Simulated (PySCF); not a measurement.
**Electron correlation in Rn²⁺ (radon, charge +2)**

[Xe] 4f14 5d10 6s2 6p4, high-spin 3P determinant. All numbers are calculated (PySCF 2.14, a scalar-relativistic core potential, in def2-TZVPPD with the def2 core potential (60 electrons) (7s6p4d2f, 59 functions)). Frozen: nothing; 24 electrons correlated.

MP2 pair energies summed by pair of shells (mhartree):

```
 pair   energy  share (%)
5d-5d  -260.33       44.6
5d-6p   -85.23       14.6
5d-6s   -55.99        9.6
5p-5d   -48.45        8.3
6p-6p   -36.88        6.3
6s-6p   -34.59        5.9
5p-5p   -22.57        3.9
5s-5d   -10.70        1.8
5p-6s    -7.06        1.2
5p-6p    -6.95        1.2
5s-5p    -6.04        1.0
6s-6s    -5.69        1.0
5s-5s    -1.72        0.3
5s-6p    -0.57        0.1
5s-6s    -0.47        0.1
```

Total MP2 correlation energy: -583.24 mhartree.

Same-spin part -215.58 and opposite-spin part -367.66 mhartree; SCS-MP2 scales them by 1/3 and 6/5 to -513.05 mhartree.

The basis has no tight functions for the innermost shells, so their pair energies are far from complete.

This basis was not built for core-valence correlation, so the inner-shell part is incomplete.

Spin-orbit coupling is strong in this species, so the high-spin LS determinant is a model state.
